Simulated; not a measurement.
## Molecular dynamics of F2GeH4

Input file:

```yaml
crystal:
  periodic: [false, false, false]
  atoms:
    - { symbol: Ge, position_ang: [-0.267161, 0.002681, -0.100086] }
    - { symbol: H, position_ang: [0.039241, -0.026962, 1.707456] }
    - { symbol: F, position_ang: [1.511204, 0.013223, -0.092585] }
    - { symbol: H, position_ang: [-0.580113, 1.366082, -0.74132] }
    - { symbol: H, position_ang: [-0.577514, -1.371185, -0.71919] }
    - { symbol: F, position_ang: [-1.984763, 0.024077, 0.967638] }
    - { symbol: H, position_ang: [-0.904593, -0.007918, 1.667988] }
basis:
  gaussian: { orbitals: def2-SVP }
hamiltonian:
  xc: pbe
md:
  timestep: 0.5
  n_steps: 200
  ensemble: nve
  temperature: 300.0
  initial_velocities: maxwell_boltzmann
  seed: 8878
```

Command:

```bash
$ dft run input.yaml --threads 1 --pin off --max-ram 2048MiB --backend cpu --events-out ev --progress --plain --runs-dir out
```

It starts at the highest image of a converged band, a first-order saddle point between two minima.

Output, in part (one step line in 7, the closing report, with atoms numbered from 0):

```
md step     0: t =     0.00 fs  T =   300.0 K  F+E_penalty+E_count = -61990.99708106 eV  E_kin = 0.193890 eV  conserved = -61990.80319106 eV  (23 SCF iters)
md step     7: t =     3.50 fs  T =   184.1 K  F+E_penalty+E_count = -61990.92174344 eV  E_kin = 0.119004 eV  conserved = -61990.80273914 eV  (29 SCF iters)
md step    14: t =     7.00 fs  T =   134.4 K  F+E_penalty+E_count = -61990.88973472 eV  E_kin = 0.086853 eV  conserved = -61990.80288171 eV  (29 SCF iters)
md step    21: t =    10.50 fs  T =    78.0 K  F+E_penalty+E_count = -61990.85324677 eV  E_kin = 0.050444 eV  conserved = -61990.80280324 eV  (30 SCF iters)
md step    28: t =    14.00 fs  T =   115.8 K  F+E_penalty+E_count = -61990.87767649 eV  E_kin = 0.074823 eV  conserved = -61990.80285326 eV  (28 SCF iters)
md step    35: t =    17.50 fs  T =   200.0 K  F+E_penalty+E_count = -61990.93218152 eV  E_kin = 0.129259 eV  conserved = -61990.80292285 eV  (28 SCF iters)
md step    42: t =    21.00 fs  T =   229.1 K  F+E_penalty+E_count = -61990.95077785 eV  E_kin = 0.148054 eV  conserved = -61990.80272409 eV  (29 SCF iters)
md step    49: t =    24.50 fs  T =   369.6 K  F+E_penalty+E_count = -61991.04183098 eV  E_kin = 0.238857 eV  conserved = -61990.80297420 eV  (29 SCF iters)
md step    56: t =    28.00 fs  T =   476.8 K  F+E_penalty+E_count = -61991.11072937 eV  E_kin = 0.308158 eV  conserved = -61990.80257096 eV  (27 SCF iters)
md step    63: t =    31.50 fs  T =   773.9 K  F+E_penalty+E_count = -61991.30332670 eV  E_kin = 0.500179 eV  conserved = -61990.80314803 eV  (28 SCF iters)
md step    70: t =    35.00 fs  T =   945.4 K  F+E_penalty+E_count = -61991.41389040 eV  E_kin = 0.610994 eV  conserved = -61990.80289626 eV  (26 SCF iters)
md step    77: t =    38.50 fs  T =  1147.8 K  F+E_penalty+E_count = -61991.54491294 eV  E_kin = 0.741842 eV  conserved = -61990.80307076 eV  (27 SCF iters)
md step    84: t =    42.00 fs  T =  1239.7 K  F+E_penalty+E_count = -61991.60427387 eV  E_kin = 0.801246 eV  conserved = -61990.80302834 eV  (28 SCF iters)
md step    91: t =    45.50 fs  T =  1255.3 K  F+E_penalty+E_count = -61991.61419218 eV  E_kin = 0.811304 eV  conserved = -61990.80288828 eV  (27 SCF iters)
md step    98: t =    49.00 fs  T =  1274.9 K  F+E_penalty+E_count = -61991.62682260 eV  E_kin = 0.823956 eV  conserved = -61990.80286659 eV  (27 SCF iters)
md step   105: t =    52.50 fs  T =  1313.8 K  F+E_penalty+E_count = -61991.65165168 eV  E_kin = 0.849086 eV  conserved = -61990.80256523 eV  (25 SCF iters)
md step   112: t =    56.00 fs  T =  1597.2 K  F+E_penalty+E_count = -61991.83524320 eV  E_kin = 1.032256 eV  conserved = -61990.80298706 eV  (27 SCF iters)
md step   119: t =    59.50 fs  T =  1854.5 K  F+E_penalty+E_count = -61992.00141478 eV  E_kin = 1.198588 eV  conserved = -61990.80282653 eV  (27 SCF iters)
md step   126: t =    63.00 fs  T =  2133.5 K  F+E_penalty+E_count = -61992.18206013 eV  E_kin = 1.378855 eV  conserved = -61990.80320519 eV  (27 SCF iters)
md step   133: t =    66.50 fs  T =  2238.8 K  F+E_penalty+E_count = -61992.24994768 eV  E_kin = 1.446953 eV  conserved = -61990.80299454 eV  (28 SCF iters)
md step   140: t =    70.00 fs  T =  2300.8 K  F+E_penalty+E_count = -61992.29003068 eV  E_kin = 1.486999 eV  conserved = -61990.80303118 eV  (25 SCF iters)
md step   147: t =    73.50 fs  T =  2296.6 K  F+E_penalty+E_count = -61992.28736942 eV  E_kin = 1.484277 eV  conserved = -61990.80309236 eV  (25 SCF iters)
md step   154: t =    77.00 fs  T =  2216.4 K  F+E_penalty+E_count = -61992.23537456 eV  E_kin = 1.432484 eV  conserved = -61990.80289095 eV  (25 SCF iters)
md step   161: t =    80.50 fs  T =  2148.8 K  F+E_penalty+E_count = -61992.19168689 eV  E_kin = 1.388762 eV  conserved = -61990.80292472 eV  (26 SCF iters)
md step   168: t =    84.00 fs  T =  2060.1 K  F+E_penalty+E_count = -61992.13411296 eV  E_kin = 1.331443 eV  conserved = -61990.80266968 eV  (25 SCF iters)
md step   175: t =    87.50 fs  T =  2098.1 K  F+E_penalty+E_count = -61992.15905079 eV  E_kin = 1.356019 eV  conserved = -61990.80303187 eV  (25 SCF iters)
md step   182: t =    91.00 fs  T =  2029.8 K  F+E_penalty+E_count = -61992.11470614 eV  E_kin = 1.311836 eV  conserved = -61990.80287046 eV  (25 SCF iters)
md step   189: t =    94.50 fs  T =  1889.1 K  F+E_penalty+E_count = -61992.02425860 eV  E_kin = 1.220933 eV  conserved = -61990.80332526 eV  (25 SCF iters)
md step   196: t =    98.00 fs  T =  1441.4 K  F+E_penalty+E_count = -61991.73461765 eV  E_kin = 0.931567 eV  conserved = -61990.80305025 eV  (25 SCF iters)
md step   200: t =   100.00 fs  T =  1136.3 K  F+E_penalty+E_count = -61991.53709205 eV  E_kin = 0.734361 eV  conserved = -61990.80273113 eV  (25 SCF iters)
Total energy: -61991.53713156 eV, -2278.1469702119 hartree
Atom 0 at    -0.414268    -0.013544    -0.407186 Å, force     2.161831    -0.587190    -1.750909 eV/Å
Atom 1 at     2.432583    -0.592688     4.715864 Å, force    -0.391052     0.007377    -0.065251 eV/Å
Atom 2 at     0.944920     0.080049     0.736684 Å, force     1.636574    -0.130273    -1.670731 eV/Å
Atom 3 at    -0.584611     1.204526    -1.380513 Å, force     0.102027    -0.083873     0.402718 eV/Å
Atom 4 at    -0.588365    -1.397773    -1.217692 Å, force     0.175490     0.654650     0.694715 eV/Å
Atom 5 at    -1.199103     0.090808     1.045861 Å, force    -4.075611     0.145979     2.327984 eV/Å
Atom 6 at     3.182308    -0.602199     4.820883 Å, force     0.390740    -0.006670     0.061474 eV/Å
Dipole moment:    -0.197535    -0.038075    -0.636080 e Å
```

All steps were run. The conserved energy stayed within 0.09 meV per atom of its start (net change 0.066 meV per atom), so the integration is sound. The kinetic energy rose, since the run started high on the potential surface and went downhill. It ends in pieces (F2GeH2 + H2), so much of that is their flight and rotation, not heat. A run of 0.1 ps of so small a system gives no equilibrium averages. The orbitals stay closed-shell, which can raise the energy where a bond breaks towards radicals; this wasn't checked here.

Between its relaxed ends the band would form Ge1–F6, H2–H7 and break Ge1–H2, F6–H7. These pairs go: Ge1–F6 2.02 → 1.65 Å, H2–H7 0.94 → 0.76 Å, Ge1–H2 1.83 → 5.89 Å, F6–H7 1.29 → 5.82 Å. In the last frame they stand as after the step (other bonds may differ from the relaxed reactants and products). Also parted: Ge1–H7 1.88 → 6.37 Å. It ends as F2GeH2 + H2. Pairs count as bonded within 1.25 times the sum of covalent radii (0.12 Å more for H–H).

Last frame:

```xyz
7
Properties=species:S:1:pos:R:3
Ge -0.414 -0.013 -0.407
H 2.433 -0.593 4.716
F 0.945 0.080 0.737
H -0.585 1.204 -1.381
H -0.588 -1.398 -1.218
F -1.199 0.091 1.046
H 3.182 -0.602 4.821
```

Time of the run: 5.9 min on 1 thread of Arm Neoverse V1 (shared host), peak memory 0.13 GiB.
